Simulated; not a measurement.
Computed order of ionisation of xenon. At each step one electron was removed from each of the four highest sub-shells of the ion before, moves of one valence electron (up to charge 6) and the configuration listed by NIST were tried, and the lowest configuration was kept. Calculated with a radial shooting solver on a logarithmic mesh with Libxc functionals: scalar-relativistic Kohn-Sham, BLYP, spin-polarised, spherical densities, finite nucleus; Fermi nuclear charge, rms radius of each element as measured or else 0.836 A^(1/3) + 0.57 fm. Open shells are filled with parallel spins first.

| species | lowest configuration found | NIST configuration | margin to the next tried (eV) | IE (eV) | NIST IE (eV) | kind |
|---|---|---|---|---|---|---|
| Xe | [Xe] | same | - | 12.192 | 12.130 | exp. |
| Xe+ | [Kr] 4d10 5s2 5p5 | same | 12.153 | 21.008 | 20.975 | semi-emp. |
| Xe2+ | [Kr] 4d10 5s2 5p4 | same | 12.747 | 30.481 | 31.05 | semi-emp. |
| Xe3+ | [Kr] 4d10 5s2 5p3 | same | 13.369 | 43.084 | 42.2 | exp. |
| Xe4+ | [Kr] 4d10 5s2 5p2 | same | 11.438 | 54.078 | 54.1 | semi-emp. |
| Xe5+ | [Kr] 4d10 5s2 5p1 | same | 12.654 | 65.384 | 66.70 | exp. |
| Xe6+ | [Kr] 4d10 5s2 | same | 14.102 | 92.760 | 91.6 | semi-emp. |
| Xe7+ | [Kr] 4d10 5s1 | same | 52.749 | 107.36 | 105.98 | exp. |
| Xe8+ | [Kr] 4d10 | same | 54.716 | 179.60 | 179.8 | exp. |
| Xe9+ | [Kr] 4d9 | same | 83.796 | 204.16 | 202 | theory |
| Xe10+ | [Kr] 4d8 | same | 84.702 | 229.42 | 229.0 | semi-emp. |
| Xe11+ | [Kr] 4d7 | same | 85.579 | 255.33 | 255 | theory |
| Xe12+ | [Kr] 4d6 | same | 86.419 | 281.84 | 281 | theory |
| Xe13+ | [Kr] 4d5 | same | 87.211 | 316.48 | 314 | theory |

Reference values: NIST Atomic Spectra Database (exp. = measured, semi-emp. = semi-empirical, theory = theoretical value adopted there). Open shells are spherical and high-spin; term and fine-structure splittings are not resolved. Spin-orbit splitting is averaged out at the scalar-relativistic level.

Time and hardware: 15 timed runs behind this needed 0.25 to 5.4 s of wall time each (median 0.27 s), on one thread (processor not recorded).
